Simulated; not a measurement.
Nudged elastic band run: AlH6NO3

Input:

```yaml
crystal:
  periodic: [false, false, false]
  atoms:
    - { symbol: Al, position_ang: [-0.023948, 0.029685, 0.375026] }
    - { symbol: "N", position_ang: [-0.017758, -0.043457, 2.198941] }
    - { symbol: H, position_ang: [-0.807131, -0.442835, 2.693381] }
    - { symbol: H, position_ang: [0.830839, -0.331966, 2.672909] }
    - { symbol: O, position_ang: [1.447818, -0.450682, -0.364473] }
    - { symbol: H, position_ang: [1.639054, -0.196946, -1.272912] }
    - { symbol: O, position_ang: [-1.55448, -0.071267, -0.429816] }
    - { symbol: H, position_ang: [-1.872405, -0.905258, -0.788624] }
    - { symbol: O, position_ang: [-0.179271, 2.001782, 0.504948] }
    - { symbol: H, position_ang: [-1.083809, 2.18556, 0.194032] }
    - { symbol: H, position_ang: [-0.214908, 1.903285, 1.490086] }
basis:
  gaussian: { orbitals: "6-31G*" }
hamiltonian:
  xc: cam_b3lyp
  dispersion: d4
neb:
  order_check: false
  images: 9
  f_tol: 0.05
  max_iterations: 60
  final_atoms:
    - { symbol: Al, position_ang: [-0.22175537, 0.40033722, 0.16252126] }
    - { symbol: "N", position_ang: [-0.01288359, 0.17347961, 2.1535739] }
    - { symbol: H, position_ang: [-0.83568441, -0.27894637, 2.54739731] }
    - { symbol: H, position_ang: [0.80895276, -0.3982204, 2.34110211] }
    - { symbol: O, position_ang: [1.21508463, -0.42876186, -0.33293846] }
    - { symbol: H, position_ang: [1.76182958, -0.01922314, -1.01107036] }
    - { symbol: O, position_ang: [-1.73600831, -0.39712441, -0.09665696] }
    - { symbol: H, position_ang: [-1.75020481, -1.12975824, -0.7206288] }
    - { symbol: O, position_ang: [-0.22998474, 2.12792391, 0.06976672] }
    - { symbol: H, position_ang: [-0.94275153, 2.54138771, -0.42749307] }
    - { symbol: H, position_ang: [0.10740678, 1.08680699, 2.58792434] }
  initial_path:
    images:
      - { positions_ang: [[-0.023948, 0.029685, 0.375026], [-0.017758, -0.043457, 2.198941], [-0.807131, -0.442835, 2.693381], [0.830839, -0.331966, 2.672909], [1.447818, -0.450682, -0.364473], [1.639054, -0.196946, -1.272912], [-1.55448, -0.071267, -0.429816], [-1.872405, -0.905258, -0.788624], [-0.179271, 2.001782, 0.504948], [-1.083809, 2.18556, 0.194032], [-0.214908, 1.903285, 1.490086]] }
      - { positions_ang: [[-0.01856193, 0.02573531, 0.29918535], [-0.01432045, -0.03890983, 2.21227538], [-0.82106502, -0.41511737, 2.71279698], [0.83947152, -0.21587509, 2.69846059], [1.46742383, -0.35436249, -0.46989066], [1.68155061, -0.34096611, -1.23008983], [-1.55100333, -0.05441409, -0.52317854], [-1.90635888, -0.89208423, -0.7709818], [-0.19734758, 1.9926365, 0.53948692], [-1.10898376, 2.20019933, 0.24847361], [-0.206804, 1.77105907, 1.55696001]] }
      - { positions_ang: [[-0.01317586, 0.02178563, 0.2233447], [-0.01088291, -0.03436267, 2.22560977], [-0.83499904, -0.38739973, 2.73221297], [0.84810405, -0.09978418, 2.72401218], [1.48702965, -0.25804297, -0.57530832], [1.72404721, -0.48498622, -1.18726766], [-1.54752666, -0.03756118, -0.61654108], [-1.94031276, -0.87891046, -0.75333961], [-0.21542415, 1.98349099, 0.57402583], [-1.13415853, 2.21483866, 0.30291521], [-0.19870001, 1.63883314, 1.62383401]] }
      - { positions_ang: [[-0.00778978, 0.01783594, 0.14750404], [-0.00744536, -0.0298155, 2.23894415], [-0.84893306, -0.3596821, 2.75162895], [0.85673657, 0.01630673, 2.74956377], [1.50663548, -0.16172346, -0.68072598], [1.76654382, -0.62900632, -1.14444549], [-1.54404998, -0.02070827, -0.70990362], [-1.97426664, -0.8657367, -0.73569741], [-0.23350073, 1.97434549, 0.60856475], [-1.15933329, 2.22947799, 0.35735682], [-0.19059601, 1.50660721, 1.69070802]] }
      - { positions_ang: [[-0.00240371, 0.01388625, 0.07166339], [-0.00400782, -0.02526833, 2.25227854], [-0.86286709, -0.33196446, 2.77104493], [0.8653691, 0.13239764, 2.77511537], [1.5262413, -0.06540395, -0.78614365], [1.80904042, -0.77302643, -1.10162332], [-1.54057331, -0.00385536, -0.80326615], [-2.00822052, -0.85256293, -0.71805522], [-0.25157731, 1.96519998, 0.64310366], [-1.18450806, 2.24411732, 0.41179843], [-0.18249201, 1.37438127, 1.75758202]] }
      - { positions_ang: [[0.00298236, 0.00993656, -0.00417726], [-0.00057027, -0.02072117, 2.26561292], [-0.87680111, -0.30424683, 2.79046091], [0.87400162, 0.24848855, 2.80066696], [1.54584713, 0.03091556, -0.89156131], [1.85153703, -0.91704654, -1.05880115], [-1.53709664, 0.01299755, -0.89662869], [-2.0421744, -0.83938916, -0.70041302], [-0.26965388, 1.95605448, 0.67764258], [-1.20968282, 2.25875665, 0.46624004], [-0.17438802, 1.24215534, 1.82445603]] }
      - { positions_ang: [[-0.04196519, 0.0880167, 0.02916244], [-0.00303294, 0.01811899, 2.24320512], [-0.86857777, -0.29918674, 2.74184819], [0.86099185, 0.11914676, 2.70875399], [1.47969463, -0.06101992, -0.77983674], [1.83359554, -0.73748186, -1.049255], [-1.57687897, -0.06902684, -0.73663435], [-1.98378048, -0.89746298, -0.70445618], [-0.26172005, 1.99042836, 0.55606741], [-1.15629656, 2.31528286, 0.28749342], [-0.11802906, 1.21108567, 1.97714969]] }
      - { positions_ang: [[-0.08691273, 0.16609683, 0.06250215], [-0.0054956, 0.05695914, 2.22079731], [-0.86035443, -0.29412665, 2.69323547], [0.84798208, -0.01019503, 2.61684102], [1.41354213, -0.15295541, -0.66811217], [1.81565405, -0.55791718, -1.03970884], [-1.61666131, -0.15105123, -0.57664], [-1.92538656, -0.95553679, -0.70849933], [-0.25378622, 2.02480225, 0.43449224], [-1.10291031, 2.37180907, 0.10874679], [-0.0616701, 1.180016, 2.12984335]] }
      - { positions_ang: [[-0.13186028, 0.24417696, 0.09584185], [-0.00795826, 0.0957993, 2.19838951], [-0.85213109, -0.28906655, 2.64462275], [0.83497231, -0.13953682, 2.52492805], [1.34738963, -0.24489089, -0.5563876], [1.79771256, -0.3783525, -1.03016268], [-1.65644364, -0.23307563, -0.41664565], [-1.86699264, -1.01361061, -0.71254249], [-0.24585239, 2.05917613, 0.31291707], [-1.04952405, 2.42833528, -0.06999983], [-0.00531114, 1.14894633, 2.28253702]] }
      - { positions_ang: [[-0.17680783, 0.32225709, 0.12918155], [-0.01042093, 0.13463946, 2.1759817], [-0.84390775, -0.28400646, 2.59601003], [0.82196253, -0.26887861, 2.43301508], [1.28123713, -0.33682638, -0.44466303], [1.77977107, -0.19878782, -1.02061652], [-1.69622597, -0.31510002, -0.25665131], [-1.80859873, -1.07168443, -0.71658564], [-0.23791856, 2.09355002, 0.1913419], [-0.99613779, 2.48486149, -0.24874645], [0.05104782, 1.11787666, 2.43523068]] }
      - { positions_ang: [[-0.22175537, 0.40033722, 0.16252126], [-0.01288359, 0.17347961, 2.1535739], [-0.83568441, -0.27894637, 2.54739731], [0.80895276, -0.3982204, 2.34110211], [1.21508463, -0.42876186, -0.33293846], [1.76182958, -0.01922314, -1.01107036], [-1.73600831, -0.39712441, -0.09665696], [-1.75020481, -1.12975824, -0.7206288], [-0.22998474, 2.12792391, 0.06976672], [-0.94275153, 2.54138771, -0.42749307], [0.10740678, 1.08680699, 2.58792434]] }
```

Launched with:

```bash
$ dft run input.yaml --threads 4 --pin off --max-ram 5120MiB --backend cpu --events-out ev --progress --plain --runs-dir out
```

Output, in part (warnings, iteration lines, the closing report on the highest movable image, with atoms numbered from 0):

```
NEB end point (image 0): max|allowed force component| = 5.962e-3 eV/Å (the criterion of neb.relax_end_points is 1.000e-2)
NEB end point (image 10): max|allowed force component| = 1.155e-2 eV/Å (the criterion of neb.relax_end_points is 1.000e-2)
NEB iter   1: max|band force component| = 3.479e1 eV/Å  barrier→ = 5.0436 eV  barrier← = 6.0121 eV  Δτ_max = 0.2000 Å  (297 SCF iters)
NEB iter   2: max|band force component| = 2.908e0 eV/Å  barrier→ = 0.6528 eV  barrier← = 1.6213 eV  Δτ_max = 0.2000 Å  (277 SCF iters)
NEB iter   3: max|band force component| = 2.620e0 eV/Å  barrier→ = 0.2618 eV  barrier← = 1.2304 eV  Δτ_max = 0.2000 Å  (268 SCF iters)
NEB iter   4: max|band force component| = 1.142e0 eV/Å  barrier→ = 0.2205 eV  barrier← = 1.1890 eV  Δτ_max = 0.1133 Å  (263 SCF iters)
NEB iter   5: max|band force component| = 1.110e0 eV/Å  barrier→ = 0.2041 eV  barrier← = 1.1726 eV  Δτ_max = 0.1862 Å  (260 SCF iters)
NEB iter   6: max|band force component| = 2.858e0 eV/Å  barrier→ = 0.1864 eV  barrier← = 1.1550 eV  Δτ_max = 0.1006 Å  (270 SCF iters)
NEB iter   7: max|band force component| = 6.610e-1 eV/Å  barrier→ = 0.1735 eV  barrier← = 1.1421 eV  Δτ_max = 0.2000 Å  (266 SCF iters)
NEB iter   8: max|band force component| = 5.800e-1 eV/Å  barrier→ = 0.1601 eV  barrier← = 1.1287 eV  Δτ_max = 0.2000 Å  (266 SCF iters)
NEB iter   9: max|band force component| = 1.767e0 eV/Å  barrier→ = 0.2400 eV  barrier← = 1.2085 eV  Δτ_max = 0.1011 Å  (271 SCF iters)
NEB iter  10: max|band force component| = 5.695e-1 eV/Å  barrier→ = 0.1342 eV  barrier← = 1.1027 eV  Δτ_max = 0.1992 Å  (265 SCF iters)
NEB iter  11: max|band force component| = 5.204e-1 eV/Å  barrier→ = 0.1901 eV  barrier← = 1.1587 eV  Δτ_max = 0.0993 Å  (272 SCF iters)
NEB iter  12: max|band force component| = 8.263e-1 eV/Å  barrier→ = 0.1149 eV  barrier← = 1.0834 eV  CI = image 4  Δτ_max = 0.0993 Å  (265 SCF iters)
NEB iter  13: max|band force component| = 2.725e-1 eV/Å  barrier→ = 0.1678 eV  barrier← = 1.1364 eV  CI = image 4  Δτ_max = 0.1299 Å  (250 SCF iters)
NEB iter  14: max|band force component| = 3.830e-1 eV/Å  barrier→ = 0.1565 eV  barrier← = 1.1250 eV  CI = image 4  Δτ_max = 0.0645 Å  (260 SCF iters)
NEB iter  15: max|band force component| = 7.567e-2 eV/Å  barrier→ = 0.1538 eV  barrier← = 1.1223 eV  CI = image 4  Δτ_max = 0.1247 Å  (263 SCF iters)
NEB iter  16: max|band force component| = 9.503e-2 eV/Å  barrier→ = 0.1525 eV  barrier← = 1.1210 eV  CI = image 4  Δτ_max = 0.0625 Å  (262 SCF iters)
NEB iter  17: max|band force component| = 6.719e-2 eV/Å  barrier→ = 0.1521 eV  barrier← = 1.1207 eV  CI = image 4  Δτ_max = 0.0632 Å  (267 SCF iters)
NEB iter  18: max|band force component| = 8.001e-2 eV/Å  barrier→ = 0.1519 eV  barrier← = 1.1204 eV  CI = image 4  Δτ_max = 0.0316 Å  (267 SCF iters)
NEB iter  19: max|band force component| = 6.036e-2 eV/Å  barrier→ = 0.1514 eV  barrier← = 1.1200 eV  CI = image 4  Δτ_max = 0.0317 Å  (266 SCF iters)
NEB iter  20: max|band force component| = 5.776e-2 eV/Å  barrier→ = 0.1507 eV  barrier← = 1.1193 eV  CI = image 4  Δτ_max = 0.0316 Å  (264 SCF iters)
NEB iter  21: max|band force component| = 4.023e-2 eV/Å  barrier→ = 0.1499 eV  barrier← = 1.1184 eV  CI = image 4  Δτ_max = 0.0316 Å  (251 SCF iters)
NEB iter  22: max|band force component| = 5.367e-2 eV/Å  barrier→ = 0.1489 eV  barrier← = 1.1175 eV  CI = image 4  Δτ_max = 0.0636 Å  (30 SCF iters)
NEB iter  23: max|band force component| = 7.811e-2 eV/Å  barrier→ = 0.1475 eV  barrier← = 1.1161 eV  CI = image 4  Δτ_max = 0.0316 Å  (260 SCF iters)
NEB iter  24: max|band force component| = 3.801e-2 eV/Å  barrier→ = 0.1468 eV  barrier← = 1.1153 eV  CI = image 4  Δτ_max = 0.0466 Å  (258 SCF iters)
NEB iter  25: max|band force component| = 1.130e-1 eV/Å  barrier→ = 0.1459 eV  barrier← = 1.1145 eV  CI = image 4  Δτ_max = 0.0632 Å  (28 SCF iters)
NEB iter  26: max|band force component| = 5.014e-2 eV/Å  barrier→ = 0.1458 eV  barrier← = 1.1143 eV  CI = image 4  Δτ_max = 0.1282 Å  (258 SCF iters)
NEB iter  27: max|band force component| = 2.833e-1 eV/Å  barrier→ = 0.1457 eV  barrier← = 1.1143 eV  CI = image 4  Δτ_max = 0.0639 Å  (257 SCF iters)
NEB iter  28: max|band force component| = 6.403e-2 eV/Å  barrier→ = 0.1457 eV  barrier← = 1.1143 eV  CI = image 4  Δτ_max = 0.0817 Å  (253 SCF iters)
NEB iter  29: max|band force component| = 6.927e-2 eV/Å  barrier→ = 0.1457 eV  barrier← = 1.1143 eV  CI = image 4  Δτ_max = 0.0386 Å  (244 SCF iters)
NEB iter  30: max|band force component| = 4.342e-2 eV/Å  barrier→ = 0.1457 eV  barrier← = 1.1142 eV  CI = image 4  Δτ_max = 0.0000 Å  (481 SCF iters)
Total energy: -14326.90609474 eV, -526.5040878560 hartree
Atom 0 at    -0.082070     0.145496     0.217143 Å, force     0.000319     0.000909     0.000049 eV/Å
Atom 1 at     0.020621     0.128476     2.111915 Å, force    -0.000415    -0.001425     0.000634 eV/Å
Atom 2 at    -0.719889    -0.335715     2.628680 Å, force     0.000114    -0.000279    -0.000095 eV/Å
Atom 3 at     0.902510    -0.032097     2.587445 Å, force    -0.000269     0.000288     0.000029 eV/Å
Atom 4 at     1.355102    -0.060198    -0.696462 Å, force    -0.002300    -0.002119     0.001263 eV/Å
Atom 5 at     1.707173    -0.941889    -0.852512 Å, force     0.001649     0.001086    -0.000852 eV/Å
Atom 6 at    -1.604278    -0.481804    -0.279782 Å, force     0.002197     0.001368    -0.001054 eV/Å
Atom 7 at    -1.788353    -0.615478    -1.214675 Å, force    -0.001319    -0.000808     0.000597 eV/Å
Atom 8 at    -0.268661     1.995773     0.639027 Å, force    -0.002240    -0.000739     0.000426 eV/Å
Atom 9 at    -1.137472     2.392098     0.476991 Å, force     0.000491     0.000840    -0.000683 eV/Å
Atom 10 at    -0.220682     1.483240     1.655727 Å, force     0.001773     0.000878    -0.000313 eV/Å
Dipole moment:    -0.205292    -0.110884     0.243125 e Å
```

The run converged. The band force fell under the threshold earlier too, but the program's further tests of the path sent the band on. The profile has 3 maxima (images 2, 4, 8) with wells between them (images 3, 7): this band takes more than one step, which may be the mechanism or a detour left from its start path. A vibrational analysis at the climbing image gives one clearly imaginary mode, 817i cm⁻¹: a first-order saddle point. The orbitals stay closed-shell, which can raise the energy where a bond breaks towards radicals; this wasn't checked here.

Final band (atoms are numbered from 1 in the order of the input):

| image | path coordinate (Å) | energy (eV) | O9–H11 (Å) | N2–H11 (Å) |
| --- | --- | --- | --- | --- |
| 0 | 0.00 | 0.000 | 0.99 | 2.08 |
| 1 | 0.60 | 0.062 | 0.98 | 2.18 |
| 2 | 1.20 | 0.073 | 0.98 | 2.30 |
| 3 | 1.80 | 0.057 | 1.00 | 1.94 |
| 4 | 2.41 | 0.146 | 1.14 | 1.45 |
| 5 | 3.13 | -0.712 | 1.95 | 1.03 |
| 6 | 3.86 | -0.883 | 2.28 | 1.02 |
| 7 | 4.59 | -0.952 | 2.48 | 1.02 |
| 8 | 5.31 | -0.917 | 2.56 | 1.02 |
| 9 | 6.04 | -0.925 | 2.56 | 1.02 |
| 10 | 6.77 | -0.969 | 2.75 | 1.02 |

The run took 5.9 min on 4 threads of Arm Neoverse V2, with other jobs on the host, peak memory 0.22 GiB.
